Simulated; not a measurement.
Basis-set series for C2H5BO2 (`C=COBO`). Charge 0, multiplicity 1. The structure was optimised at the PBE0-D4/def2-TZVP level. It is one conformer, not always the lowest.

```tsv
functional	basis	functions	energy (Eh)	HOMO (eV)	LUMO (eV)
PBE0-D4	def2-SVP	95	-254.10647	-7.17	0.43
PBE0-D4	def2-QZVPP	435	-254.41465	-7.29	0.09
ωB97M-V	def2-SVP	95	-254.29376	-9.43	2.59
ωB97M-V	def2-QZVPP	435	-254.61113	-9.56	1.59
```

(1) Give the rows for def2-TZVPP. (Estimate.)

## Answers

(1) Computed: 
```json
{"functional": "PBE0-D4", "basis": "def2-TZVPP", "functions": "225", "energy (Eh)": "-254.40004", "HOMO (eV)": "-7.26", "LUMO (eV)": "0.19"}
{"functional": "ωB97M-V", "basis": "def2-TZVPP", "functions": "225", "energy (Eh)": "-254.59727", "HOMO (eV)": "-9.54", "LUMO (eV)": "2.13"}
```

Positive LUMOs are unbound and depend on the basis.

Wall times of runs on this molecule (10 atoms): PBE0-D4/def2-SVP single point, 1.2 s; PBE0-D4/def2-TZVP vibrational analysis, 2.6 min. They ran on 2 threads of Arm Neoverse V2. The hosts were shared with other jobs. The program was a development build.
